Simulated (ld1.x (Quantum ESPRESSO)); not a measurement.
## O (Z = 8) ultrasoft: all-electron and pseudo phase curves

```json
{
 "Element": "O (Z = 8)",
 "Generator": "ld1.x (Quantum ESPRESSO) 7.5",
 "Type": "ultrasoft",
 "Functional": "PBE",
 "Relativity": "non-relativistic",
 "Frozen core": "[He]",
 "Valence charge": "6",
 "Reference configuration": "2s2 2p3.75 (charge +0.25)",
 "Partial waves": "2s (bound): rcut 0.70, rcutus 0.85 bohr; 2s channel at -1.6 Ry: rcut 0.70, rcutus 0.85 bohr; 2p (bound): rcut 1.50, rcutus 2.10 bohr; 2p channel at 0.4 Ry: rcut 1.50, rcutus 2.10 bohr; 3d channel at 0.4 Ry: rcut 1.45, rcutus 1.95 bohr; 3d channel at 2 Ry: rcut 1.45, rcutus 1.95 bohr",
 "Local potential": "all-electron potential smoothed inside 1.60 bohr (lloc = -1)",
 "Core correction": "Bessel-smoothed model core inside 0.75 bohr",
 "Augmentation charge": "built from norm-conserving waves at rcut, not smoothed further"
}
```

The phase is arctan(r·u′/u) with u = r·R(r), unwrapped; energies in Ry, scanned from -4 to 5 Ry. A pole is an energy at which the radial function vanishes at the test radius. The pseudo phase is shifted by a multiple of π to meet the all-electron one at the reference energy, and phase errors are pseudo minus all-electron; the curves can meet again beyond the range given. Levels narrower than the energy grid can be missing from the lists of poles.

**Question.** For each channel, where are the poles, and over which energies does the pseudopotential scatter like the atom?

**Answer.**

| channel | radius (bohr) | reference energy (Ry) | poles, all-electron | poles, pseudo | unbroken range about the reference energy with phases within 0.05 rad | phase error 1 Ry above the reference energy (rad) |
| --- | --- | --- | --- | --- | --- | --- |
| s | 2.29 | -2.02 | -1.80 | -1.80 | the whole range | +0.000 |
| p | 2.29 | -0.92 | -0.62 | -0.56, 0.52 | -1.0 to -0.5 | +0.105 |
| d | 2.29 | 0.40 | 3.98 | 3.98 | the whole range | +0.000 |

A Bessel basis up to 400 Ry misses an occupied level by 0.12 Ry, so cutoffs and ghosts were not judged.

Phases in the d channel:

```
E (Ry)  all-electron  pseudo
 -4.00         1.368   1.368
 -3.76         1.363   1.363
 -3.52         1.357   1.357
 -3.28         1.351   1.351
 -3.04         1.344   1.344
 -2.80         1.337   1.337
 -2.56         1.329   1.329
 -2.32         1.320   1.320
 -2.08         1.310   1.310
 -1.84         1.298   1.298
 -1.60         1.286   1.286
 -1.36         1.271   1.271
 -1.12         1.254   1.254
 -0.88         1.234   1.234
 -0.64         1.210   1.210
 -0.40         1.181   1.181
 -0.16         1.146   1.146
  0.08         1.100   1.100
  0.32         1.040   1.040
  0.56         0.957   0.957
  0.80         0.837   0.837
  1.04         0.654   0.654
  1.28         0.368   0.368
  1.52        -0.047  -0.047
  1.76        -0.499  -0.499
  2.00        -0.848  -0.848
  2.24        -1.075  -1.075
  2.48        -1.222  -1.222
  2.72        -1.322  -1.322
  2.96        -1.394  -1.394
  3.20        -1.450  -1.450
  3.44        -1.494  -1.494
  3.68        -1.531  -1.531
  3.92        -1.563  -1.563
  4.16        -1.593  -1.592
  4.40        -1.620  -1.619
  4.64        -1.646  -1.645
  4.88        -1.673  -1.671
```

The calculation behind this needed 1.2 s (wall time) on one thread (processor not recorded).
